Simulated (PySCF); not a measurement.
AlMe2(malonaldehydate), C₅H₉AlO₂.
Cartesian coordinates in Å at the PBE0-D3(BJ)/def2-SVP level; atoms count from 1:
```xyz
17
C5H9AlO2 angstrom
Al     0.627   -0.015    0.441
C      0.367   -0.085    2.378
H     -0.691    0.014    2.670
H      0.926    0.714    2.894
H      0.732   -1.041    2.792
C      2.382   -0.005   -0.418
H      2.319   -0.102   -1.514
H      3.015   -0.832   -0.052
H      2.931    0.929   -0.206
O     -0.419    1.377   -0.276
C     -1.452    1.267   -0.997
C     -2.028    0.067   -1.424
C     -1.475   -1.168   -1.073
O     -0.444   -1.341   -0.361
H     -1.928    2.214   -1.307
H     -2.922    0.094   -2.045
H     -1.967   -2.086   -1.441
```

NICS = −σ at a ghost point: NICS(0) at the centroid of the ring atoms, NICS(1) 1 Å to either side along the normal of their mean plane, zz for the tensor component along that normal. Level: GIAO B3LYP/pcSseg-1 (pcSseg-2 on Al) (PySCF, non-relativistic, gas phase) on the PBE0-D3(BJ)/def2-SVP geometry, one conformer.

Ring bond lengths (Å): Al1–O10 1.883, O10–C11 1.264, C11–C12 1.398, C12–C13 1.398, C13–O14 1.264, O14–Al1 1.884.

**Question.** Give the NICS values of each ring in ppm.

**Answer.** 
```
                   ring                             type  NICS(0)  NICS(1), two faces  NICS(1)zz, two faces  rms pucker (Å)  centre to ring atoms, mean (Å)
Al1–O10–C11–C12–C13–O14  6-membered ring with Al and 2 O      3.6           0.4 / 0.3             4.2 / 4.2            0.01                            1.50
```

**Question.** What do they say, and how far can they be read as aromaticity?

**Answer.** 
- Al1–O10–C11–C12–C13–O14: mean NICS(1)zz 4.2 ppm, deshielded. Al1 has four or more neighbours, and the NICS criterion for π rings isn't applied.

**Question.** At the first NICS(1) probe listed for ring Al1–O10–C11–C12–C13–O14, 1 Å off the ring, what do the in-plane components average?

**Answer.** The isotropic value is a third of the trace: (3 × 0.4 − (4.2))/2 = -1.5 ppm.

**Question.** List the ring angles.

**Answer.** 
- Al1–O10–C11–C12–C13–O14: Al1 92.4°, O10 127.3°, C11 125.8°, C12 121.2°, C13 125.8°, O14 127.4°; sum 720.0° against 720° for a flat convex ring.

**Question.** How shielded are the nuclei of the rings and their hydrogens (means over atoms taken as equivalent)?

**Answer.** 
| atoms | environment | σ isotropic (ppm) |
| --- | --- | --- |
| Al1 | aluminium bonded to 2 C and 2 O | 401.8 |
| O10 (×2) | oxygen bonded to Al and C | -0.6 |
| C11 (×2) | carbon bonded to C, O and H | -10.6 |
| C12 | carbon bonded to 2 C and H | 70.6 |
| H15 (×2) | hydrogen on carbon | 23.34 |
| H16 | hydrogen on carbon | 26.12 |

**Question.** How do the values depend on the level or the medium?

**Answer.** 
| level | NICS(0), Al1–O10–C11–C12–C13–O14 | mean NICS(1)zz, Al1–O10–C11–C12–C13–O14 |
| --- | --- | --- |
| B3LYP/pcSseg-1 (pcSseg-2 on Al), gas | 3.6 | 4.2 |
| PBE/pcSseg-1 (pcSseg-2 on Al), gas | 4.0 | 5.0 |
| PBE0/pcSseg-1 (pcSseg-2 on Al), gas | 3.6 | 4.1 |

The geometry is the same throughout.

Wall times with 17 atoms in the input: B3LYP/pcSseg-1 Al:pcSseg-2 NMR shielding, 27 s; PBE/pcSseg-1 Al:pcSseg-2 NMR shielding, 44 s; PBE0/pcSseg-1 Al:pcSseg-2 NMR shielding, 46 s. They ran on one thread of Arm Neoverse V1. The times give a sense of scale, and aren't a controlled comparison. The machines were shared, so the times are rough.
